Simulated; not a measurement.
Calculated with an electronic-structure code (gas phase, PBE0-D4/def2-TZVP geometries, no zero-point term in ΔE). CCSD(T)/CBS adds triple-zeta CCSD(T) − MP2 to the extrapolated MP2 energy (def2 sets, frozen cores). Functionals use def2-TZVPP. Elements past krypton have def2 core potentials. For Sn outer-core shells are correlated without core-valence functions, which leaves a few kJ/mol of doubt a bond. Each species was taken in one conformer, which may not be the lowest.

Reaction (substitution at a C–Sn bond): `B[CH2][SnH2][CH3]` + `BNC` → `BCN(B)C` + `[CH3][SnH3]`

`B[CH2][SnH2][CH3]`:

Cartesian coordinates in Å:
```
B 1.689 0.397 1.246
C 0.458 1.184 0.861
Sn 0.066 -0.018 -0.954
C -1.752 -1.086 -0.611
H 1.588 -0.616 1.883
H 2.772 0.715 0.841
H -0.461 1.049 1.431
H 0.567 2.201 0.486
H 1.340 -1.107 -1.295
H -0.072 1.094 -2.244
H -2.565 -0.384 -0.425
H -1.999 -1.698 -1.478
H -1.632 -1.732 0.258
```

`BNC`:

Cartesian coordinates in Å:
```
B -0.199 1.034 -0.935
N 0.429 0.298 0.053
C -0.055 -0.914 0.673
H -1.260 0.663 -1.349
H 0.338 2.022 -1.347
H 1.323 0.607 0.404
H -1.019 -1.174 0.236
H 0.632 -1.750 0.513
H -0.190 -0.787 1.752
```

`BCN(B)C`:

```xyz
14

B    -1.881   -0.631    0.702
C    -0.859   -0.267   -0.403
N     0.445    0.233   -0.017
B     0.644    1.022    1.104
C     1.492   -0.060   -0.972
H    -3.030   -0.767    0.392
H    -1.531   -0.899    1.811
H    -1.284    0.337   -1.216
H    -0.750   -1.274   -0.864
H     1.742    1.439    1.337
H    -0.291    1.283    1.806
H     1.242    0.341   -1.961
H     1.633   -1.142   -1.078
H     2.429    0.385   -0.641
```

`[CH3][SnH3]`:

Cartesian coordinates in Å:
```
C -0.644 -0.193 0.934
Sn 0.553 0.166 -0.803
H -0.008 -0.482 1.771
H -1.356 -0.994 0.736
H -1.192 0.711 1.201
H 1.676 1.417 -0.494
H 1.409 -1.251 -1.229
H -0.439 0.627 -2.116
```

**Question.** Is it downhill or uphill in electronic energy at CCSD(T)/CBS, and by how much? (Best estimate.)

**Answer.** The calculation gave: Uphill: ΔE = +97.2 kJ/mol.

**Question.** What do these levels give: ωB97X-V, r2SCAN, CCSD(T)/def2-TZVPP, HF/def2-QZVPP, HF/CBS(def2), CCSD/CBS(def2)? (Estimate.)

**Answer.** The calculation gave: ωB97X-V 81.3, r2SCAN 91.3, CCSD(T)/def2-TZVPP 90.5, HF/def2-QZVPP 76.6, HF/CBS(def2) 76.6, CCSD/CBS(def2) 94.8 kJ/mol.

Largest T1 diagnostic among the species: 0.013.

In def2-TZVPP, CCSD(T) changes the Hartree–Fock value by +14.3 kJ/mol (the triples alone add +2.5 kJ/mol) and MP2 changes it by +22.6 kJ/mol.

Wall times of runs on species here (8 to 14 atoms): PBE0-D4/def2-TZVPP single point (4 runs), 0.85 to 3.2 s each; wB97X-V/def2-TZVPP single point (4 runs), 2.4 to 9 s each; PBE0-D4/def2-TZVP relaxation (4 runs), 4.7 s to 2.1 min each; MP2/def2-QZVPP single point (4 runs), 4.6 to 27 s each; PBE0-D4/def2-TZVP vibrational analysis (2 runs), 28 to 30 s each; CCSD(T)/def2-TZVPP single point (4 runs), 10 s to 4.3 min each. They ran on 2 to 4 threads of Arm Neoverse V1 or Arm Neoverse V2 (where recorded). Some hosts were shared with other jobs. The program was a development build.
